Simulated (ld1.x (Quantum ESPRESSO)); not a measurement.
**LDA (PZ) PAW dataset for oxygen, scalar-relativistic all-electron reference.**

ld1.x (Quantum ESPRESSO) 7.5 input, shortened:

```
&input
   title='O', zed=8., rel=1, dft='PZ', iswitch=3,
   config='[He] 2s2 2p3'
 /
 &inputp
   pseudotype=3, lpaw=.true., tm=.true., lloc=-1, rcloc=0.60,
   nlcc=.true., new_core_ps=.true., rcore=0.40,
   which_augfun='BESSEL', rmatch_augfun=0.50
 /
4
2S  1  0   2.00   0.00  0.45  0.60  0.0
2S  1  0   0.00  -2.50  0.45  0.60  0.0
2P  2  1   3.00   0.00  1.85  2.10  0.0
2P  2  1   0.00   2.35  1.85  2.10  0.0
 &test
   configts(1)='2s2 2p3'
 /
```

All-electron outer shells of the reference configuration (LDA (PZ), scalar-relativistic, ld1.x):

| shell | level (eV) | outermost node (bohr) | outermost maximum (bohr) |
| --- | --- | --- | --- |
| 2s | -39.40 | 0.28 | 0.86 |
| 2p | -24.59 | – | 0.78 |

(1) Estimate the cutoffs (Ry, on a coarse ladder) from which the occupation-weighted sum of valence levels, in a spherical-Bessel basis at the reference potential, stays within 10 and 1 mRy of its value at 400 Ry.

(2) What does a ghost test show?

(3) Is the overlap operator S = 1 + Σ q|β⟩⟨β| positive definite (Bessel basis up to 400 Ry)?

(4) Which valence shell sets the plane-wave cutoff?

Answers

(1) 100 Ry and 140 Ry.

(2) Ghost state, extra bound levels that the all-electron valence spectrum of the same l lacks: s at -237.0 eV. A true bound ghost makes a file unfit for plane-wave use.

(3) Yes: its lowest eigenvalue is 0.72 (s channel).

(4) 2s: its level needs 120 Ry to come within 1 mRy, against 18 Ry for 2p.

Its largest configuration-test error is +4557 meV (2s2 2p0), which is poor. 6 of 9 tests not solved or not reliable. Not counted: 2s2 2p4 (spin-polarised) (solver errors, printed error -364 eV); 2s2 2p4 (solver errors, printed error -363 eV); 2s1 2p5 (solver errors, printed error -350 eV); 3 more.

The calculation behind this took 4.8 s on one thread (processor not recorded).
